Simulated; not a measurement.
CH₆AlClSi, SMILES [Al]([CH3])([SiH3])[Cl].

The structure is a stationary point at PBE0-D3(BJ)/def2-SVP. The structure was generated by enumeration; whether it is a known compound was not checked.

Two levels are set side by side: PBE/def2-SVPD and PBE0/def2-SVPD. Energy differences of separate SCF runs at the same geometry; the states with an electron removed or added have multiplicity 2 and 2. Differences are taken from unrounded values.

```csv
quantity,PBE0,PBE,PBE minus PBE0
vertical ionisation energy (eV),9.48,9.18,-0.30
vertical singlet–triplet gap (eV),4.01,3.78,-0.23
```
